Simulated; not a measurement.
Mulliken charges of `C[N]1[CH2][AlH]1` from ωB97M-V/def2-TZVPP (PBE0-D4/def2-TZVP geometry).

```tsv
atom	x (Å)	y (Å)	z (Å)	charge (e)
C1	-1.301	0.407	-0.334	-0.203
N2	0.071	0.032	-0.312	-0.254
C3	0.729	-0.370	0.977	-0.297
Al4	1.713	-0.350	-0.667	0.328
H5	-1.609	0.667	-1.351	0.099
H6	-1.951	-0.407	0.017	0.098
H7	-1.496	1.277	0.310	0.098
H8	0.791	0.427	1.725	0.092
H9	0.328	-1.285	1.427	0.092
H10	2.808	-0.450	-1.790	-0.054
```

Q: By hand: the dipole of these point charges (1 e Å = 4.8032 D).

A: Σ q r = (0.046, 0.001, -0.077) e Å, of length 0.090 e Å = 0.43 D.

Q: How does the dipole of the full density compare? (Best estimate.)

A: The calculation gave: (0.163, -0.017, -0.156) e Å, 1.09 D; the point charges give 0.39 times that, at 16° from its direction.

Point charges leave out the atoms' own dipoles, such as those of lone pairs, and Mulliken's split depends on the basis, so the two needn't agree.

Wall times of runs on this molecule (10 atoms): PBE0-D4/def2-TZVPP single point, 2.9 s; PBE0-D4/def2-TZVP vibrational analysis, 2.3 min. They ran on 2 threads of Arm Neoverse V2. The hosts were shared, so the times are rough. The program was a development build.
